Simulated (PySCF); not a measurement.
# Finite-field polarisability of Sb²⁺ (antimony, charge +2)

[Kr] 4d10 5s2 5p1, 2P determinant. Computed with PySCF 2.14 in aug-cc-pVTZ-DK3, with scalar relativity by spin-free X2C-1e. Frozen: [Kr] 4d10. Energy changes in a uniform field (μhartree):

```tsv
axis	F (au)	HF	MP2	CCSD	CCSD(T)
x	0.0034	-97.730	-96.127	-95.557	-95.529
x	0.0068	-390.951	-384.545	-382.262	-382.148
y	0.0034	-97.539	-96.372	-96.188	-96.192
y	0.0068	-390.283	-385.617	-384.877	-384.895
```

By symmetry the remaining axis equals x.

Q: Derive α along x at CCSD(T) from the two fields.

A: With ΔE = −αF²/2 − γF⁴/24, α = −(16 ΔE(F) − ΔE(2F))/(6F²) = 16.53 bohr³.

Q: And the mean polarisability at each level?

A: The components xx, yy, zz at CCSD(T) are 16.53, 16.64, 16.53, the third axis being equal by symmetry to one of the two computed. Means: HF 16.90, MP2 16.64, CCSD 16.57, CCSD(T) 16.56 bohr³.
